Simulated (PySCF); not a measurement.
A series of related molecules.

All values: PBE0/pcSseg-1 (PySCF) at GFN2-xTB geometries, gas phase, one conformer each.

**Question.** Rank by the highest Hirshfeld charge on any atom, highest value first.
A. `C=C[Si@H]1C=CC(NC=O)=C1`
B. `[SiH2]1C=C([SiH2]NC=O)C=C1`
C. `O=CN[C@@H]1C=C[SiH2]C1`
D. `O=CNC1=C[SiH2]C=C[SiH2]1`

**Answer.** B (+0.376 e), A (+0.350 e), C (+0.335 e), D (+0.324 e).

**Question.** Rank by the highest IAO charge on any atom, lowest value first.
A. `CCC1=CC(NC=O)=C[SiH2]1`
B. `C=C[Si@H]1C=CC(NC=O)=C1`
C. `[SiH2]1C=C[SiH2]C=C1NC=O`
D. `N(C=O)[SiH2]C1C=C[SiH2]C=1`

**Answer.** A (+0.745 e), C (+0.765 e), D (+0.883 e), B (+0.902 e).

**Question.** Rank by HOMO–LUMO gap, highest first.
A. `O=CN[C@@H]1C=C[SiH2]C1`
B. `O=CN[SiH2]C1=C[SiH2]C=C1`
C. `O=CNC1=C[SiH2]C=CC1`
D. `CCC1=CC(NC=O)=C[SiH2]1`
E. `O=CNC1=C[SiH2]C=C[SiH2]1`

**Answer.** A (6.86 eV), C (6.27 eV), E (6.09 eV), B (4.99 eV), D (4.79 eV).

All values together:

| SMILES | formula | μ (D) | HOMO (eV) | LUMO (eV) | lowest IAO charge (e) | highest IAO charge (e) | lowest Hirshfeld charge (e) | highest Hirshfeld charge (e) |
| --- | --- | --- | --- | --- | --- | --- | --- | --- |
| C=C[Si@H]1C=CC(NC=O)=C1 | C7H9NOSi | 3.34 | -6.40 | -1.58 | -0.512 (C) | +0.902 (Si) | -0.254 (O) | +0.350 (Si) |
| O=CN[SiH2]C1=C[SiH2]C=C1 | C5H9NOSi2 | 3.87 | -7.00 | -2.00 | -0.608 (N) | +0.883 (Si) | -0.268 (O) | +0.376 (Si) |
| O=CNC1=C[SiH2]C=CC1 | C6H9NOSi | 2.28 | -6.84 | -0.56 | -0.510 (C) | +0.771 (Si) | -0.257 (O) | +0.323 (Si) |
| O=CNC1=C[SiH2]CC1 | C5H9NOSi | 2.60 | -6.75 | -0.51 | -0.544 (C) | +0.759 (Si) | -0.253 (O) | +0.331 (Si) |
| O=CN[C@@H]1C=C[SiH2]C1 | C5H9NOSi | 3.45 | -7.33 | -0.47 | -0.554 (C) | +0.736 (Si) | -0.289 (O) | +0.335 (Si) |
| O=CNC1=C[SiH2]C=C[SiH2]1 | C5H9NOSi2 | 3.35 | -7.05 | -0.96 | -0.467 (C) | +0.765 (Si) | -0.214 (O) | +0.324 (Si) |
| CCC1=CC(NC=O)=C[SiH2]1 | C7H11NOSi | 2.66 | -6.22 | -1.42 | -0.519 (C) | +0.745 (Si) | -0.255 (O) | +0.326 (Si) |

Conformers: `[CH2:1]=[CH:2][Si@H:3]1[CH:4]=[CH:5][C:6]([NH:7][CH:8]=[O:9])=[CH:10]1` with C1–C2–Si3–C4 121°, C5–C6–N7–C8 -3°, C6–N7–C8–O9 0°; `[O:1]=[CH:2][NH:3][SiH2:4][C:5]1=[CH:6][SiH2:7][CH:8]=[CH:9]1` with O1–C2–N3–Si4 0°, C2–N3–Si4–C5 180°, N3–Si4–C5–C6 -74°; `[O:1]=[CH:2][NH:3][C:4]1=[CH:5][SiH2:6][CH:7]=[CH:8][CH2:9]1` with O1–C2–N3–C4 0°, C2–N3–C4–C5 180°; `[O:1]=[CH:2][NH:3][C:4]1=[CH:5][SiH2:6][CH2:7][CH2:8]1` with O1–C2–N3–C4 0°, C2–N3–C4–C5 177°, C4–C5–Si6–C7 -7°, C5–Si6–C7–C8 12°, Si6–C7–C8–C4 -13°, N3–C4–C8–C7 -172°; `[O:1]=[CH:2][NH:3][C@@H:4]1[CH:5]=[CH:6][SiH2:7][CH2:8]1` with O1–C2–N3–C4 0°, C2–N3–C4–C5 -120°, N3–C4–C5–C6 -109°, C5–C6–Si7–C8 -6°, C6–Si7–C8–C4 13°, N3–C4–C8–Si7 104°; `[O:1]=[CH:2][NH:3][C:4]1=[CH:5][SiH2:6][CH:7]=[CH:8][SiH2:9]1` with O1–C2–N3–C4 0°, C2–N3–C4–C5 180°; `[CH3:1][CH2:2][C:3]1=[CH:4][C:5]([NH:6][CH:7]=[O:8])=[CH:9][SiH2:10]1` with C1–C2–C3–C4 0°, C4–C5–N6–C7 0°, C5–N6–C7–O8 0°.

Timing: 7 timed runs behind this (PBE0/pcSseg-1 NMR shielding; inputs of 17 to 21 atoms) took 22 s to 2.1 min of wall time each (median 72 s), on one thread of Arm Neoverse N1 or Intel Xeon 6975P-C. The hosts were shared, so the times are rough.
